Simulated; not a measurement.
The gradient vanishes at this geometry of [HSiO]+ (linear, H bonded to Si).

```xyz
3

O      1.4936    -0.0514     0.0215
Si    -0.0064     0.0002    -0.0001
H     -1.4871     0.0512    -0.0214
```
Charge +1, spin multiplicity 1.

Problem. Minimum or saddle, according to frozen-core CCSD(T)/def2-TZVP, restricted?

Solution. Minimum (a local one: the isomer with H on oxygen, SiOH+, is known to be more stable). Modes (cm⁻¹): 410, 410, 1266, 2236. No other multiplicity that converged ends lower. The T1 diagnostic is 0.032, a warning sign for a single-reference method.
